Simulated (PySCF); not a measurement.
Isomers of C5H8ClFSi, mass 150.007 u with the commonest isotopes. Level of theory: B3LYP/def2-SVPD in PySCF (dipole) on a GFN2-xTB geometry, gas phase. One conformer each, none proved a minimum here; rigid rotors.

Question: Order these by rotational constant A, smallest first.
A. `[F:1][C@@H:2]1[CH:3]=[CH:4][CH2:5][CH2:6][Si@@H:7]1[Cl:8]` with F1–C2–C3–C4 -173°, C3–C4–C5–C6 58°, C4–C5–C6–Si7 -54°, C5–C6–Si7–Cl8 127°
B. `[CH2:1]=[C:2]1[CH2:3][Si@@H:4]([CH2:5][Cl:6])[C@H:7]1[F:8]` with C3–Si4–C5–Cl6 -83°, C1–C2–C3–Si4 162°, C2–C3–Si4–C5 -98°, C3–Si4–C7–F8 -128°, C1–C2–C7–Si4 -162°
C. `[CH2:1]=[C:2]1[CH2:3][C@@H:4]([CH2:5][Cl:6])[Si@@H:7]1[F:8]` with C3–C4–C5–Cl6 169°

Answer: A (1817 MHz), C (2351 MHz), B (2677 MHz).

Question: Order these by out-of-plane moment Σ m c² = (Ia + Ib − Ic)/2, largest first.
A. `[F:1][C@@H:2]1[CH:3]=[CH:4][CH2:5][CH2:6][Si@@H:7]1[Cl:8]` with F1–C2–C3–C4 -173°, C3–C4–C5–C6 58°, C4–C5–C6–Si7 -54°, C5–C6–Si7–Cl8 127°
B. `[CH2:1]=[C:2]1[CH2:3][Si@@H:4]([CH2:5][Cl:6])[C@H:7]1[F:8]` with C3–Si4–C5–Cl6 -83°, C1–C2–C3–Si4 162°, C2–C3–Si4–C5 -98°, C3–Si4–C7–F8 -128°, C1–C2–C7–Si4 -162°
C. `[CH2:1]=[C:2]1[CH2:3][C@@H:4]([CH2:5][Cl:6])[Si@@H:7]1[F:8]` with C3–C4–C5–Cl6 169°

Answer: A (59.38 u·Å²), B (55.75 u·Å²), C (30.60 u·Å²).

Question: Order these by rotational constant B, largest first.
A. `[CH2:1]=[C:2]1[CH2:3][Si@@H:4]([CH2:5][Cl:6])[C@H:7]1[F:8]` with C3–Si4–C5–Cl6 -83°, C1–C2–C3–Si4 162°, C2–C3–Si4–C5 -98°, C3–Si4–C7–F8 -128°, C1–C2–C7–Si4 -162°
B. `[CH2:1]=[C:2]1[CH2:3][C@@H:4]([CH2:5][Cl:6])[Si@@H:7]1[F:8]` with C3–C4–C5–Cl6 169°
C. `[F:1][C@@H:2]1[CH:3]=[CH:4][CH2:5][CH2:6][Si@@H:7]1[Cl:8]` with F1–C2–C3–C4 -173°, C3–C4–C5–C6 58°, C4–C5–C6–Si7 -54°, C5–C6–Si7–Cl8 127°

Answer: C (1277 MHz), B (883.2 MHz), A (756.3 MHz).

| SMILES | point group | Ia (u·Å²) | Ib (u·Å²) | Ic (u·Å²) | κ | μa (D) | μb (D) | μc (D) |
| --- | --- | --- | --- | --- | --- | --- | --- | --- |
| C=C1C[Si@@H](CCl)[C@H]1F | C1 | 188.80 | 668.19 | 745.49 | -0.92 | 0.70 | 0.69 | 0.79 |
| C=C1C[C@@H](CCl)[Si@@H]1F | C1 | 214.96 | 572.23 | 726.00 | -0.77 | 1.49 | 2.76 | 0.44 |
| F[C@@H]1C=CCC[Si@@H]1Cl | C1 | 278.10 | 395.66 | 555.00 | -0.19 | 2.38 | 1.87 | 0.73 |

Timing: 3 timed runs behind this (TDDFT B3LYP/def2-SVPD; inputs of 16 atoms) needed 57 s to 3.3 min of wall time each, on one thread of Arm Neoverse V2 or Intel Xeon at 2.5 GHz. The hosts were shared with other jobs.
